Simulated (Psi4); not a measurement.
Interaction energy at the lowest point of the other level's approach curve of weakly bound pairs, at PBE-D3(BJ) and at SAPT0.

Values in kJ/mol, from Psi4. Where two bases are given, the first is that of PBE-D3(BJ). SAPT0 is a level with its own limits. The orientations were chosen at GFN2-xTB, which favours that level's own wells.

| system | basis | PBE-D3(BJ) | SAPT0 | PBE-D3(BJ) − SAPT0 |
|---|---|---|---|---|
| C=O.[SiH3][SiH3] singlet | def2-TZVP / jun-cc-pVDZ | -8.4 | -6.5 | -2.0 |
| CCl.[SiH3][SiH3] singlet | def2-TZVP / jun-cc-pVDZ | -8.6 | -5.0 | -3.6 |
| C1CC1.CCl singlet | def2-TZVP / jun-cc-pVDZ | -9.7 | -6.2 | -3.5 |
| BrBr.[GeH4] singlet | def2-TZVP / jun-cc-pVDZ | -5.5 | -2.5 | -3.0 |
| B1NBNBN1.[H][H] singlet | def2-TZVP / jun-cc-pVDZ | -3.3 | -1.6 | -1.8 |
| O=S=O.[SiH3][SiH3] singlet | def2-TZVP / jun-cc-pVDZ | -6.2 | -4.0 | -2.2 |
| S=C=S.[SiH4] singlet | def2-TZVP / jun-cc-pVDZ | -7.1 | -3.2 | -4.0 |
| ClCl.[GeH4] singlet | def2-TZVP / jun-cc-pVDZ | -2.3 | -0.4 | -1.9 |
| C=C.S=C=S singlet | def2-TZVP / jun-cc-pVDZ | -5.6 | -3.3 | -2.3 |
| Br.ClB(Cl)Cl singlet | def2-TZVP / jun-cc-pVDZ | -6.6 | -3.2 | -3.4 |
| N.[SiH3]Cl singlet | def2-TZVP / jun-cc-pVDZ | -12.5 | -10.3 | -2.2 |
| C.CO singlet | def2-TZVP / jun-cc-pVDZ | -4.7 | -2.6 | -2.1 |

Problem. What do these rows say about the size and sign of the difference from SAPT0?

Solution. The mean difference from SAPT0 is -2.7 kJ/mol (median -2.3) and the mean absolute one 2.7 kJ/mol (median 2.3); PBE-D3(BJ) lies above in 0 and below in 12 of 12 cases. It is closest for B1NBNBN1.[H][H] singlet (-1.8), ClCl.[GeH4] singlet (-1.9), C=O.[SiH3][SiH3] singlet (-2.0) and furthest off for S=C=S.[SiH4] singlet (-4.0), CCl.[SiH3][SiH3] singlet (-3.6), C1CC1.CCl singlet (-3.5).
